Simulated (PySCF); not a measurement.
PySCF was given this input:
```python
from pyscf import gto, scf, mcscf
import numpy

mol = gto.Mole()
mol.atom = '''
    O     1.39719664   -0.49191128    0.00502636
    B     0.21035898   -0.07406112    0.00075676
    O    -0.98571404   -0.94172050   -0.01182380
    O    -0.17838640    1.35156556    0.00763599
    H    -1.78424660   -0.41233325    0.00450589
    H    -1.13231782    1.43916864   -0.01499811
'''
mol.basis = 'cc-pvdz'
mol.charge = -1
mol.verbose = 4
mol.build()

mf = scf.RHF(mol)
mf.kernel()
mc = mcscf.CASSCF(mf, 7, 6)
mc.fix_spin_(ss=0.0)
mc.kernel()
occ = numpy.linalg.eigvalsh(mc.fcisolver.make_rdm1(mc.ci, mc.ncas, mc.nelecas))[::-1]
ss = mc.fcisolver.spin_square(mc.ci, mc.ncas, mc.nelecas)[0]
print('natural occupations', occ.round(4), ' <S^2>', round(ss, 4))
```

### Question
What SCF-reference HOMO energy does CASSCF(6,7)/cc-pVDZ run with PySCF give?

### Answer
-4.32 eV

### Question
What is the computed natural occupations of the active orbitals (CASSCF(6,7)/cc-pVDZ)?

### Answer
1.98, 1.98, 1.97, 0.03, 0.02, 0.02, 0.00

### Question
Predict the SCF-reference Mulliken (on the basis functions themselves) charges in atom order from CASSCF(6,7)/cc-pVDZ.

### Answer
O1 -0.53, B2 0.20, O3 -0.43, O4 -0.43, H5 0.09, H6 0.09

### Question
Estimate the total energy that CASSCF(6,7)/cc-pVDZ returns for this input.

### Answer
-250.680471 Ha
